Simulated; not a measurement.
Results of a calculation; reference values are marked as such.
Species: U28+. Configuration: [Kr] 4d10 4f14 5s2 5p2.

Code: a radial shooting solver on a logarithmic mesh with Libxc functionals. Model: Dirac Kohn-Sham, relativistic LDA (MacDonald-Vosko exchange, VWN5 correlation), spin-unpolarised, spherical densities, finite nucleus; open shells fill j = l - 1/2 first; Fermi nuclear charge, rms radius 5.8571 fm.

Energy parts (Ry):
| part | energy |
|---|---|
| total | -55306.2257 |
| kinetic | 67435.2089 |
| electron-nucleus | -138947.2056 |
| Hartree | 16938.8868 |
| exchange-correlation | -733.1158 |

Orbitals (lengths in bohr, moments of r in powers of bohr; <r^-3> diverges for s and p1/2):
| orbital | occ. | eigenvalue (Ry) | <r^-3> |
|---|---|---|---|
| 1s1/2 | 2 | -8490.178 | - |
| 2s1/2 | 2 | -1632.990 | - |
| 2p1/2 | 2 | -1579.117 | - |
| 2p3/2 | 4 | -1302.110 | 34980 |
| 3s1/2 | 2 | -453.1634 | - |
| 3p1/2 | 2 | -428.2609 | - |
| 3p3/2 | 4 | -364.1755 | 8706 |
| 3d3/2 | 4 | -324.1348 | 1556 |
| 3d5/2 | 6 | -311.0089 | 1200 |
| 4s1/2 | 2 | -154.5938 | - |
| 4p1/2 | 2 | -143.2508 | - |
| 4p3/2 | 4 | -126.2082 | 2347 |
| 4d3/2 | 4 | -107.9239 | 396.5 |
| 4d5/2 | 6 | -104.7221 | 298.1 |
| 4f5/2 | 6 | -80.58853 | 75.22 |
| 4f7/2 | 8 | -79.72585 | 70.54 |
| 5s1/2 | 2 | -71.23318 | - |
| 5p1/2 | 2 | -66.42758 | - |
| 5p3/2 | 0 | -61.21923 | 741.8 |

The highest occupied level is 5p1/2 at -903.79 eV. The density falls to 0.001 e/bohr^3 at r = 1.40 bohr. The electron density at the nucleus is 6.029e+06 e/bohr^3. Summed over all electrons, <r^2> = 6.589 bohr^2, which gives a Langevin (diamagnetic) susceptibility term of -5.22 x 10^-6 cm^3/mol. For comparison, the ionisation energy in NIST's Atomic Spectra Database is 930 eV (theoretical). In exact Kohn-Sham theory the highest level is minus the ionisation energy; the functional's error, spin-orbit coupling or QED terms that a run lacks, the filling of open shells and the uncertainty of a tabulated value can all part the two.

Beside tabulated values, note that spin-unpolarised runs miss the spin-polarisation part of the exchange energy of open shells.

Run time: the run behind this took 0.14 s (wall time) on one thread (processor not recorded).
